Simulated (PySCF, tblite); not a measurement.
C₃H₁₁ClGeSi.
Cartesian coordinates in Å at the GFN2-xTB level; atoms count from 1:
```xyz
17
C3H11ClGeSi angstrom
C     -1.1339   -1.4018    0.1819
C     -1.0932    0.1100    0.3616
C     -1.5131    0.8244   -0.9160
Ge     0.7554    0.7033    0.9382
Si     2.5768   -0.0242   -0.3978
Cl     0.9561    0.0466    2.9649
H     -2.1354   -1.7343   -0.0902
H     -0.4476   -1.7128   -0.6062
H     -0.8464   -1.9047    1.1045
H     -1.7922    0.3845    1.1582
H     -1.4854    1.9048   -0.7807
H     -2.5272    0.5414   -1.1969
H     -0.8479    0.5652   -1.7387
H      0.6709    2.2402    1.0972
H      3.5930    1.0223   -0.5008
H      3.1755   -1.2358    0.1577
H      2.0877   -0.3171   -1.7468
```

Jobs on this species (17 atoms, 92 electrons) with PySCF (density fitting) and tblite. Hardware of each: one thread of an Arm Neoverse N1, shared host. Other jobs ran on the host; a repeat could differ by tens of per cent or more.

| level and settings | work | basis functions | SCF cycles | wall time |
| --- | --- | --- | --- | --- |
| GFN2-xTB | L-BFGS relaxation | – | – | – |
| B3LYP/def2-SVPD | 8 singlets by full TDDFT, 3 Tamm–Dancoff triplets, polarisability | 237 | ? | ? |
| GFN2-xTB | Hessian by finite differences | – | – | – |
| PBE0/pcSseg-1 | shieldings, charges and field gradients | 195 | 11 | 64 s |

Task: Fill in the missing figures.

Result: 
- B3LYP/def2-SVPD; 8 singlets by full TDDFT, 3 Tamm–Dancoff triplets, polarisability: 1.7 min, 11 SCF cycles
